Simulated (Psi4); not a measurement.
C6H15N2, doublet, geometry from GFN2-xTB. Base run: R2SCAN/6-31G in Psi4.

Psi4 was given this input:
```
memory 2 GB

molecule mol {
0 2
  C     2.182642    0.759164   -1.207845
  N     1.568095    0.039292   -0.192218
  C     2.323021   -1.039597    0.389673
  C     0.707319    0.752195    0.721928
  C    -0.616754    0.029640    1.019669
  N    -1.614722    0.271582   -0.007498
  C    -1.339620   -0.467473   -1.222513
  C    -2.952966   -0.005088    0.470907
  H     1.623836    1.580440   -1.615464
  H     2.808425    0.193728   -1.873377
  H     2.834667   -1.588904   -0.398250
  H     1.651753   -1.721850    0.911655
  H     3.074228   -0.679718    1.107686
  H     0.464206    1.723822    0.290412
  H     1.230514    0.918085    1.676129
  H    -1.007074    0.433755    1.957067
  H    -0.437175   -1.049619    1.168092
  H    -0.346013   -0.216297   -1.581102
  H    -2.068969   -0.185398   -1.980713
  H    -1.394792   -1.558160   -1.071651
  H    -3.665567    0.239715   -0.315369
  H    -3.097905   -1.060049    0.755582
  H    -3.165597    0.621289    1.336399
}

set basis 6-31g
set reference uks

energy('r2scan')
print_variables()
```

Variants of this job, named by their change:

```
change                          ΔE vs base (µEh)  SCF cycles  grid points  basis functions        outcome
------------------------------  ----------------  ----------  -----------  ---------------  -------------
base                                         0.0          10       480205              102      converged
e_convergence = 1e-4                         0.0          10       480205              102      converged
dft_nuclear_scheme = stratmann              38.6          10       444140              102      converged
dft_radial_scheme = becke                   97.8          10       425698              102      converged
guess = core                                 0.0          17       480205              102      converged
df_basis_scf = cc-pvtz-jkfit                 102          10       480205              102      converged
guess = gwh                                  0.0          11       480205              102      converged
scf_type = cd                                  -           -            -              102  too little memory
level_shift = 0.3                            0.0          10       480205              102      converged
puream = true                               -131          10       480205              102      converged
e_convergence = 1e-8                         0.0          11       480205              102      converged
dft_radial_scheme = multiexp                60.8          10       513661              102      converged
```

Open shells are given as the SCF converged; they aren't shown to be the lowest states, and a large step between rows can be another state.

- scf_type = cd: ended with `Fatal Error: Disk algorithm for CD JK not implemented.` This comes from the memory given to this run: Psi4 keeps Cholesky vectors in memory alone, and scf_type cd is a valid setting that works in most runs.
